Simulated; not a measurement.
Cost and result for the atomization energy of C₃H₄Se₂, SMILES `C=CC(=[Se])[SeH]` (9 atoms, 8 bonds).

Z-matrix (Å, degrees):
```
C
C 1 1.332
H 1 1.085 2 120.6
H 1 1.083 2 120.8 3 180.0
C 2 1.458 1 123.9 3 -0.0
H 2 1.086 1 119.2 3 180.0
Se 5 1.875 2 116.9 1 180.0
Se 5 1.781 2 126.1 1 -0.0
H 7 1.477 5 97.5 2 0.0
```

Charge 0, multiplicity 1. Correlated methods include outer-core shells of Se, which these sets cover unevenly. Scalar relativity is left out up to krypton. Geometry: relaxed with PBE0-D4/def2-TZVP. It is one conformer, not always the lowest. Program: an electronic-structure code. All runs use 4 threads of a server CPU on a shared host. Times are those of one run each, without the atoms' runs, and a repeat can differ threefold. Electronic energies, without spin–orbit coupling; frozen cores. CCSD(T)/CBS adds CCSD(T) − MP2 in def2-TZVPP to the MP2 limit, and its time is that of the two runs behind it. T1 = 0.016; the RHF reference is unstable towards UHF. With those shells the extrapolation isn't a true limit. B3LYP takes the VWN-RPA correlation (the form of Gaussian; ORCA's B3LYP/G). HSE06 is the plane-wave form, built on full-range PBE exchange.

CCSD(T)/CBS is a level of theory with its own doubt, some kJ/mol a heavy atom from the limit and from the frozen cores, so smaller differences don't rank the functionals.

```tsv
level	functions	wall time
revPBE-D4/def2-TZVPP	245	2.5 s
HSE06-D4/def2-TZVPP	245	5.5 s
r2SCAN-D4/def2-TZVPP (with forces)	245	6 s
CAM-B3LYP-D4/def2-TZVPP	245	6 s
B3LYP-D4/def2-TZVPP (with forces)	245	7 s
PBE-QIDH/def2-TZVPP	245	9 s
B97M-V/def2-TZVPP	245	10 s
ωB97X-V/def2-TZVPP	245	10 s
ωB97M-V/def2-TZVPP (with forces)	245	15 s
CCSD(T)/def2-SVP	126	17 s
MP2/def2-QZVPP	469	48 s
CCSD(T)/def2-TZVPP	245	4.1 min
CCSD(T)/CBS(def2)	–	4.9 min
```

**Question.** What atomization energy does each give, and how far from CCSD(T)/CBS? (Estimate.)

**Answer.** Computed: 
| level | atomization (kcal/mol) | difference from CCSD(T)/CBS | per bond |
| --- | --- | --- | --- |
| revPBE-D4/def2-TZVPP | 814.2 | 9.5 | 1.2 |
| HSE06-D4/def2-TZVPP | 813.5 | 8.8 | 1.1 |
| r2SCAN-D4/def2-TZVPP (with forces) | 811.0 | 6.3 | 0.8 |
| CAM-B3LYP-D4/def2-TZVPP | 799.1 | -5.6 | -0.7 |
| B3LYP-D4/def2-TZVPP (with forces) | 804.5 | -0.2 | 0.0 |
| PBE-QIDH/def2-TZVPP | 800.9 | -3.8 | -0.5 |
| B97M-V/def2-TZVPP | 806.1 | 1.4 | 0.2 |
| ωB97X-V/def2-TZVPP | 799.6 | -5.1 | -0.6 |
| ωB97M-V/def2-TZVPP (with forces) | 798.3 | -6.4 | -0.8 |
| CCSD(T)/def2-SVP | 758.3 | -46.4 | -5.8 |
| MP2/def2-QZVPP | 814.5 | 9.8 | 1.2 |
| CCSD(T)/def2-TZVPP | 781.2 | -23.5 | -2.9 |
| CCSD(T)/CBS(def2) | 804.7 | 0.0 | 0.0 |

At CCSD(T), def2-SVP lies −46.4 kcal/mol from the extrapolated value and def2-TZVPP −23.5 kcal/mol: correlation converges slowly with the basis, and small sets miss more of it in the bonded molecule than in its fragments. The D4 term adds +10.6 kcal/mol with B3LYP and +5.5 kcal/mol with PBE0; it sums over pairs of atoms, weighted by their polarisabilities, and B3LYP, whose exchange is more repulsive, gets the larger term. Leaving LDA and LC-ωPBE aside and taking each functional with its dispersion term where it has one, the values, not all of them listed here, spread over 66.5 kcal/mol, from BHLYP-D4 to PBE-D4. LDA lies +115.1 kcal/mol from PBE without D4, its usual overbinding.

For some Ge, Se and Sn compounds the MP2-based and the directly extrapolated limit differ by 10 to 25 kJ/mol.

Hardware used for the timed runs behind this: 2 to 4 threads of Intel Xeon Platinum 8259CL (where recorded). Some machines were shared with other jobs. The program was a development build.
